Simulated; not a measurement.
Reactions of CH₇AlO₂Si (`[CH3][Al]([OH])[O][SiH3]`).

Computed with an electronic-structure code on PBE0-D4/def2-TZVP structures; ΔE is electronic, products minus reactants. CCSD(T)/CBS is the MP2 limit (def2-TZVPP, def2-QZVPP) plus CCSD(T) − MP2 in def2-TZVPP, frozen cores. This one scheme is used for every species, atoms too. DFT in def2-TZVPP. Open shells (•) are unrestricted, without spin–orbit coupling. Spin–orbit coupling would lower the free atoms: a little for Al, C, O, Si. def2 core potentials past Kr. Bonds to In, Sn are less sure, by a few kJ/mol each and by 10 to 20 or more in all where they break to atoms, as the def2 sets lack core-valence functions. Each species was taken in one conformer, which may not be the lowest.

| reaction | CCSD(T)/CBS(def2) (eV) |
| --- | --- |
| `[CH3][Al]([OH])[O][SiH3]` + `[SiH3][Si]1(Cl)CN1` → `[CH3][Al]([SiH3])[O][SiH3]` + `O[Si]1(Cl)CN1` | ? |
| `[CH3][Al]([OH])[O][SiH3]` + H₂O → `[OH][Al]([OH])[O][SiH3]` + CH₄ | ? |
| `[CH3][Al]([OH])[O][SiH3]` + `N=C[O][AlH2]` → `[AlH2][O]/C=N\[SiH3]` + `[CH3][Al]([OH])[OH]` | 0.69 |
| `[CH3][Al]([OH])[O][SiH3]` + `C[O][InH2]` → `[SiH3][O][InH2]` + `C[O][Al]([CH3])[OH]` | 0.04 |
| `[CH3][Al]([OH])[O][SiH3]` + `C[SiH2]C[SiH2]Cl` → `C[SiH2][Al]([CH3])[OH]` + `[SiH3]OC[SiH2]Cl` | 3.01 |
| `[CH3][Al]([OH])[O][SiH3]` + `[OH][SnH2][OH]` → `[OH][SnH2][O][SiH3]` + `[CH3][Al]([OH])[OH]` | 0.07 |
| `[CH3][Al]([OH])[O][SiH3]` + `O[SiH2][SiH2]CF` → `[CH3][Al]([OH])[SiH2]O` + `FC[SiH2]O[SiH3]` | 0.61 |
| `[CH3][Al]([OH])[O][SiH3]` + H₂O → `[CH3][Al]([OH])[OH]` + `O[SiH3]` | 0.30 |
| `[CH3][Al]([OH])[O][SiH3]` → Al• + C• + 7 H• + 2 O• + Si• | ? |
| `[CH3][Al]([OH])[O][SiH3]` + HCl → `[OH][Al]([Cl])[O][SiH3]` + CH₄ | -1.65 |

Problem. Fill in the missing values. (Best estimate.)

Solution. Computed: `[CH3][Al]([OH])[O][SiH3]` + `[SiH3][Si]1(Cl)CN1` → `[CH3][Al]([SiH3])[O][SiH3]` + `O[Si]1(Cl)CN1`: +0.46 eV; `[CH3][Al]([OH])[O][SiH3]` + H₂O → `[OH][Al]([OH])[O][SiH3]` + CH₄: -1.36 eV; `[CH3][Al]([OH])[O][SiH3]` → Al• + C• + 7 H• + 2 O• + Si•: +46.14 eV.

Largest T1 diagnostic: 0.018, for Al•.

Wall-clock times of runs on species here (2 to 14 atoms): PBE0-D4/def2-TZVPP single point (24 runs), 0.2 to 5.5 s each on 2 to 4 threads, plus one NVIDIA H100 GPU for one of the runs; PBE0-D4/def2-TZVP vibrational analysis (15 runs), 0.8 s to 4.7 min each on 2 to 4 threads. They ran on various AMD EPYC, Arm Neoverse and Intel Xeon processors (where recorded). Some hosts and some GPUs were shared, so the times are rough. The program was a development build.
